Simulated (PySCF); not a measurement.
An unknown is described by computed data only.

Formula: C5H8ClFO.

| Property | Result |
| --- | --- |
| Dipole | 2.36 D [PBE0/def2-SVPD] |
| UV, strongest line | among the 6 lowest singlet transitions: S4 at 7.76 eV (160 nm, f = 0.033) [TDDFT PBE0/def2-SVPD] |
| 1H NMR | chemical shifts (computed TMS as zero) by class: 4.68 (1 H), 4.34 (1 H), 4.29 (1 H), 4.24 (1 H), 3.37 (1 H), 3.21 (1 H), 2.68 (1 H), 1.49 (1 H) ppm [GIAO PBE0/pcSseg-1] |
| Triplet | lowest triplet excitation (Tamm–Dancoff): 6.47 eV [TDA PBE0/def2-SVPD] |
| Rotational structure | rotational constants A, B, C: 3.016, 1.162, 0.949 GHz [GFN2-xTB] |
| 13C NMR | chemical shifts (computed TMS as zero) by class: 91.3 (1 C), 76.8 (1 C), 73.1 (1 C), 55.7 (1 C), 43.5 (1 C) ppm [GIAO PBE0/pcSseg-1] |
| Polarisability | 76.2 au [PBE0/def2-SVPD] |
| NMR, other nuclei | isotropic shieldings of nuclei other than C and H, by class: 291 (1 O), 387 (1 F), 816 (1 Cl) ppm [GIAO PBE0/pcSseg-1] |
| UV, first state | lowest singlet excitation: 6.86 eV (181 nm, f = 0.008) [TDDFT PBE0/def2-SVPD] |

The electronic properties come from PySCF, for the isolated species, density fitting. Levels stand in brackets. Geometry: GFN2-xTB, one conformer, isolated molecule. Each NMR value is the plain mean over a class of atoms that symmetry, rotation or inversion makes alike.

Task: Give a SMILES that accounts for the data.

Result: Numbering: `[F:1][C@@H:2]1[CH2:3][O:4][CH2:5][C@@H:6]([Cl:7])[CH2:8]1`. Its formula, C5H8ClFO, gives 1 degree of unsaturation: 1 ring and 0 π bonds in the structure found. 5 carbons fall into 5 classes; from least to most shielded: sp3 C–F carbon [C2] (91.3 ppm), ring sp3 carbon bound to oxygen [C5] (76.8 ppm), ring sp3 carbon bound to oxygen [C3] (73.1 ppm), sp3 C–Cl carbon [C6] (55.7 ppm), ring CH2 carbon [C8] (43.5 ppm). Hydrogen classes from least to most shielded: 1 H on an sp3 C–F carbon, C2 (4.68 ppm), 1 H on an sp3 carbon bound to oxygen, C3 (4.34 ppm), 1 H on an sp3 carbon bound to oxygen, C5 (4.29 ppm), 1 H on an sp3 C–Cl carbon, C6 (4.24 ppm), 1 H on an sp3 carbon bound to oxygen, C3 (3.37 ppm), 1 H on an sp3 carbon bound to oxygen, C5 (3.21 ppm), 1 H on a ring CH2 carbon, C8 (2.68 ppm), 1 H on a ring CH2 carbon, C8 (1.49 ppm). The other shieldings belong to: 291 ppm, cyclic ether oxygen [O4]; 387 ppm, alkyl fluorine [F1]; 816 ppm, alkyl chlorine [Cl7]. The optimised geometry has point group C1 and is an asymmetric top. Structure: `F[C@@H]1COC[C@@H](Cl)C1`. Computed isomers that give other values at the same levels: `FCO[C@@H]1CC[C@@H]1Cl` (13C chemical shifts (computed TMS as zero) by class: 104.5 (1 C), 69.7 (1 C), 62.2 (1 C), 27.9 (1 C), 27.6 (1 C) ppm); `CC[C@](C)(F)C(=O)Cl` (13C chemical shifts (computed TMS as zero) by class: 183.5 (1 C), 103.1 (1 C), 36.8 (1 C), 27.8 (1 C), 9.9 (1 C) ppm); `F[C@@H]1CCOC[C@@H]1Cl` (13C chemical shifts (computed TMS as zero) by class: 91.6 (1 C), 71.3 (1 C), 64.9 (1 C), 62.6 (1 C), 37.1 (1 C) ppm). The assignments are read from this structure; whether some other isomer fits the data as well wasn't checked. The mirror image fits equally.

Wall time of the runs with 16 atoms in the input: PBE0/pcSseg-1 NMR shielding (4 runs), 27 s to 2.5 min each; TDDFT PBE0/def2-SVPD, 46 s. They ran on one thread of various Arm Neoverse and Intel Xeon processors (where recorded). Each time covers all that its run computed. Some hosts were shared, so the times are rough.
